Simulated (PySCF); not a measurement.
Cartesian coordinates in Å; atom numbers follow the order of the lines, from 1:
```xyz
18

Zr   -0.3609    0.7808   -1.5338
C    -0.2550   -0.5036    0.6780
O    -0.0795   -1.8234    0.7008
C     1.2461   -2.2979    0.6511
C    -1.5359    0.1008    0.5621
C    -1.3546    1.5074    0.6032
C     0.0299    1.7711    0.6726
C     0.7214    0.5258    0.6999
H     1.7546   -1.9667   -0.2706
H     1.1885   -3.3925    0.6571
H     1.8251   -1.9612    1.5276
H    -2.4769   -0.4420    0.4962
H    -2.1460    2.2533    0.5509
H     0.4981    2.7552    0.6899
H     1.8000    0.3996    0.7530
Cl    1.8661    0.7614   -2.3260
Cl   -1.4024    2.6512   -2.5162
Cl   -1.3749   -1.1024   -2.5179
```

Geometry: PBE0-D3(BJ)/def2-SVP; GIAO shifts from PySCF 2.14.0 with density-fitted response routines, gas phase, scalar relativity only through the core potential, averaged over equivalent atoms.

At PBE0/pcSseg-1 (def2-TZVP on Zr) (266 basis functions, 4.3 min wall time on 1 thread of an Intel Xeon, shared host):
```json
{"atoms": "C2", "δ (ppm)": "159.1"}
{"atoms": "C6/C7", "δ (ppm)": "114.8"}
{"atoms": "C5/C8", "δ (ppm)": "103.0"}
{"atoms": "C4", "δ (ppm)": "57.2"}
{"atoms": "O3", "δ (ppm)": "104.3"}
{"atoms": "H13/H14", "δ (ppm)": "6.24"}
{"atoms": "H12/H15", "δ (ppm)": "6.04"}
{"atoms": "H9/H10/H11", "δ (ppm)": "3.75"}
{"atoms": "Cl16/Cl17/Cl18", "δ (ppm)": "453.3"}
```

Shifts are taken against calculated references (same method and geometry level): TMS for 13C (184.41 ppm) and 1H (31.27 ppm); H2O for 17O (334.56 ppm); 35Cl (943.27 ppm) vs HCl.

Problem. Estimate the result of repeating the calculation with KT2/pcSseg-1 (def2-TZVP on Zr).

Solution. 
```
         atoms  δ at KT2/pcSseg-1 (def2-TZVP on Zr)  change
            C2                                150.6    -8.5
         C6/C7                                105.9    -8.9
         C5/C8                                 94.8    -8.2
            C4                                 57.7    +0.5
            O3                                114.0    +9.7
       H13/H14                                 6.06   -0.18
       H12/H15                                 5.87   -0.17
    H9/H10/H11                                 3.81   +0.06
Cl16/Cl17/Cl18                                488.3   +35.0
```

References, each an isolated molecule treated in the same way: 13C (σref 183.22), 1H (σref 31.18) vs TMS; 17O (σref 330.66) against H2O; HCl for 35Cl (σref 942.74).

The largest change is at Cl16/Cl17/Cl18 (chlorine bonded to Zr). Cost: 266 basis functions, 4.7 min wall time on 1 thread of an Intel Xeon, shared host. The order of the carbon signals is the same at both levels.

Zr is described by an effective core potential, so it has no shielding of its own here; spin–orbit effects on the atoms bonded to it, which can be large, are absent, and the values of these neighbours are rough. The averaged Cl atoms aren't alike in the static structure (σ from 475 to 506 ppm); the average presumes fast exchange among these sites. Experimental scales use liquid or dissolved standards, which lie at an offset from isolated H2O (liquid H2O: subtract about 36 ppm).
